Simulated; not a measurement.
Results of a calculation; reference values are marked as such.
Species: Sr I. Configuration: [Kr] 6s2 (not the ground configuration).

Level of theory: scalar-relativistic Kohn-Sham, XLYP, spin-unpolarised, spherical densities, finite nucleus; Fermi nuclear charge, rms radius 4.224 fm (a radial shooting solver on a logarithmic mesh with Libxc functionals).

Energy parts (eV):
| part | energy |
|---|---|
| total | -86532.552 |
| kinetic | 88740.534 |
| electron-nucleus | -208135.557 |
| Hartree | 35737.305 |
| exchange-correlation | -2874.834 |

Orbitals (lengths in bohr, moments of r in powers of bohr; r(max) is where P^2 peaks):
orbital,occ.,eigenvalue (eV),r(max),<r>,<1/r>
1s,2,-15948.95,0.02553,0.03916,39.00
2s,2,-2165.146,0.1451,0.1725,8.703
2p,6,-1924.826,0.1160,0.1504,8.498
3s,2,-340.0206,0.4357,0.4922,2.917
3p,6,-262.4941,0.4306,0.4986,2.762
3d,10,-134.4374,0.3763,0.4984,2.508
4s,2,-47.1222,1.188,1.352,0.9947
4p,6,-28.9253,1.322,1.555,0.8542
6s,2,-1.7686,7.901,8.544,0.1475

The highest occupied level is 6s at -1.769 eV. The density falls to 0.001 e/bohr^3 at r = 3.50 bohr. Summed over all electrons, <r^2> = 188.1 bohr^2, which gives a Langevin (diamagnetic) susceptibility term of -149 x 10^-6 cm^3/mol. The electron density at the nucleus is 6.202e+04 e/bohr^3 (large components only).

Empty levels of this run are not shown, since the potential may be unsettled where no density lies.

Time and hardware: the calculation behind this took 0.19 s (wall time) on one thread (processor not recorded).
